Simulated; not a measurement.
Excited configurations of Th2+: one electron is placed in a higher orbital outside [Rn] 5f1. The ground configuration is [Rn] 5f1 6d1. Method: Dirac Kohn-Sham, PBE, spin-unpolarised, spherical densities, point nucleus; open shells are shared between the two j in proportion to 2j + 1; computed with a radial shooting solver on a logarithmic mesh with Libxc functionals. Excitation = E - E(ground); binding = E(ion) - E, where the ion is the core of charge +3; n* = 3/sqrt(2 binding) in atomic units, and the quantum defect is n - n*. Eigenvalue and <r> are those of j = l + 1/2.

[
 {"outer orbital": "6f", "excitation (eV)": "9.937", "binding (eV)": "7.566", "n*": "4.023", "<r> (bohr)": "6.229"},
 {"outer orbital": "7s", "excitation (eV)": "-0.468", "binding (eV)": "17.971", "n*": "2.610", "<r> (bohr)": "3.621"},
 {"outer orbital": "7p", "excitation (eV)": "4.061", "binding (eV)": "13.442", "n*": "3.018", "<r> (bohr)": "4.634"},
 {"outer orbital": "7d", "excitation (eV)": "8.767", "binding (eV)": "8.736", "n*": "3.744", "<r> (bohr)": "6.392"},
 {"outer orbital": "7f", "excitation (eV)": "12.459", "binding (eV)": "5.044", "n*": "4.927", "<r> (bohr)": "10.52"}
]

The Delta-SCF ionisation energy is 17.503 eV (NIST Atomic Spectra Database: 18.32 eV, semi-empirical). Self-interaction in the functional shifts the binding energies and quantum defects, so they are the method's values and not measured ones. Spin polarisation and multiplet splitting are left out, so open shells lie too high by an amount that depends on their filling. Sharing an open shell by 2j + 1 raises it above the true ground level by a part of the spin-orbit splitting, which enters the differences from NIST. A negative excitation energy means that this level of theory puts the configuration below the NIST ground configuration.

Beside tabulated values, note that spin-unpolarised runs miss the spin-polarisation part of the exchange energy of open shells.

Cost: 7 timed runs behind this needed 0.2 to 0.24 s of wall time each (median 0.22 s), on one thread (processor not recorded).
